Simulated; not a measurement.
Q: Hs I, 108 electrons, occupied as [Rn] 5f14 6d5 7s2 6f1 (not the ground configuration). Calculated with a radial shooting solver on a logarithmic mesh with Libxc functionals: scalar-relativistic Kohn-Sham, PBE, spin-polarised, spherical densities, point nucleus; open shells are filled with parallel spins first (spin-orbit coupling, left out, can overturn this in heavy ions). Some entries of the table are withheld. Estimate them.

| orbital | occ. | eigenvalue (eV) | r(max) (bohr) | <r^2> (bohr^2) |
|---|---|---|---|---|
| 1s down | 1 | -175169.6 | 0.005744 | 0.0001580 |
| 1s up | 1 | -175169.6 | 0.005744 | 0.0001580 |
| 2s up | 1 | -35037.86 | 0.03662 | 0.002312 |
| 2s down | 1 | -35037.72 | 0.03662 | 0.002312 |
| 2p up | 3 | -26830.37 | 0.03347 | 0.002341 |
| 2p down | 3 | -26830.25 | 0.03347 | 0.002341 |
| 3s up | 1 | -9289.708 | 0.1055 | 0.01500 |
| 3s down | 1 | -9289.662 | 0.1055 | 0.01500 |
| 3p up | 3 | -7091.763 | 0.1133 | 0.01764 |
| 3p down | 3 | -7091.717 | 0.1133 | 0.01764 |
| 3d up | 5 | -5685.567 | 0.09361 | 0.01498 |
| 3d down | 5 | -5685.475 | 0.09361 | 0.01498 |
| 4s up | 1 | -2598.215 | 0.2340 | 0.06728 |
| 4s down | 1 | -2598.106 | 0.2340 | 0.06728 |
| 4p up | 3 | -1887.656 | 0.2598 | 0.08398 |
| 4p down | 3 | -1887.559 | 0.2598 | 0.08398 |
| 4d up | 5 | -1351.968 | 0.2624 | 0.09057 |
| 4d down | 5 | -1351.852 | 0.2624 | 0.09056 |
| 4f up | 7 | -839.3370 | 0.2220 | 0.08289 |
| 4f down | 7 | -839.2264 | 0.2220 | 0.08288 |
| 5s up | 1 | -650.2040 | 0.4692 | 0.2640 |
| 5s down | 1 | -649.9353 | 0.4692 | 0.2641 |
| 5p up | 3 | -417.2353 | 0.5347 | 0.3521 |
| 5p down | 3 | -417.0062 | 0.5348 | 0.3521 |
| 5d up | 5 | -226.0919 | 0.5904 | 0.4600 |
| 5d down | 5 | -225.8704 | 0.5905 | 0.4594 |
| 6s up | 1 | -113.9842 | 0.9507 | 1.169 |
| 6s down | 1 | -112.8108 | 0.9479 | 1.153 |
| 6p up | 3 | -55.8827 | 1.163 | 1.882 |
| 6p down | 3 | -53.5761 | 1.155 | 1.847 |
| 5f up | 7 | -50.9975 | 0.6699 | 0.7606 |
| 5f down | 7 | -50.4395 | 0.6694 | 0.7470 |
| 7s up | 1 | (1) | (2) | 7.312 |
| 6d up | 5 | -13.3810 | 1.577 | 4.345 |
| 7s down | 1 | (3) | (4) | 7.997 |
| 6f up | 1 | -0.4763 | 15.90 | 294.2 |

A: 
(1) 7s up eigenvalue (eV): -14.8536
(2) 7s up r(max) (bohr): 2.251
(3) 7s down eigenvalue (eV): -12.4582
(4) 7s down r(max) (bohr): 2.299

The calculation behind this took 0.97 s of wall time on one thread (processor not recorded).
